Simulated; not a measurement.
Spin states of [GeH2]+, started from a rough parent molecule geometry. Each multiplicity (2, 4) was relaxed separately, from its own PBE0/def2-TZVP geometry; that of the doublet:

```xyz
3

Ge     0.0092    -0.0008     0.5101
H     -0.0145    -1.3494    -0.2570
H      0.0052     1.3502    -0.2530
```

Charge 1. Energies are electronic, without zero-point terms. Only these multiplicities were tried. The multiplicity alone is fixed; the spatial state is the one that the search reached.

Problem. Give the order of the spin states from frozen-core CCSD(T)/def2-TZVP (unrestricted).

Solution. Doublet < quartet. The doublet lies lowest; the quartet follows 79.9 kcal/mol above it.

| state | ΔE (kcal/mol) | <S²> of the reference | point group | bonding | Hessian |
|---|---|---|---|---|---|
| doublet | 0.0 | 0.76 | C2v | same bonds, bent, 121° | minimum |
| quartet | 79.9 | 3.78 | C2v | same bonds, bent, 77° | minimum |

- doublet: distances Ge1–H2 1.545 Å, Ge1–H3 1.545 Å; angles at Ge1 121°.
- quartet: distances Ge1–H2 1.708 Å, Ge1–H3 1.708 Å; angles at Ge1 77°.
